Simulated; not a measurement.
**Which isomer of C3H11OSi+ gives these data?**

These gas-phase data were calculated for one isomer of C3H11OSi+ at PBE0-D3(BJ)/def2-SVP (harmonic, unscaled wavenumbers; equilibrium rotational constants with average atomic masses):

```
rotational constants            : 4.945, 2.617, 1.933 GHz
all wavenumbers above 1500 cm⁻¹ : 3800, 3235, 3228, 3179, 3178, 3159, 3156, 3097, 3060, 3059, 2306
```

Candidates:

(1) `CC[OH+][SiH2]C`, a singlet
(2) `C[OH+][SiH](C)C`, a singlet

Q: Which candidate do the data belong to?

A: Candidate (2). 1 mode lies between 2000 and 2380 cm⁻¹, one for each Si–H bond, while (1) has 2.

The same quantities for all candidates:

|  | rotational constants (GHz) | wavenumbers above 1500 cm⁻¹ | E above the lowest, PBE0-D3(BJ)/def2-SVP (kcal/mol) |
| --- | --- | --- | --- |
| (1) | 9.152, 1.702, 1.559 | 3784, 3197, 3183, 3182, 3165, 3160, 3116, 3069, 3060, 2328, 2305 | 8.8 |
| (2) | 4.945, 2.617, 1.933 | 3800, 3235, 3228, 3179, 3178, 3159, 3156, 3097, 3060, 3059, 2306 | 0.0 |

Each candidate is one conformer. Programs: an electronic-structure code.

Run times: 4 timed runs behind this (inputs of 16 atoms) took 91 s to 9.5 min of wall time each, on 2 threads of Intel Xeon at 2.5 GHz (Skylake/Cascade Lake). The hosts were shared, and the program was a development build.
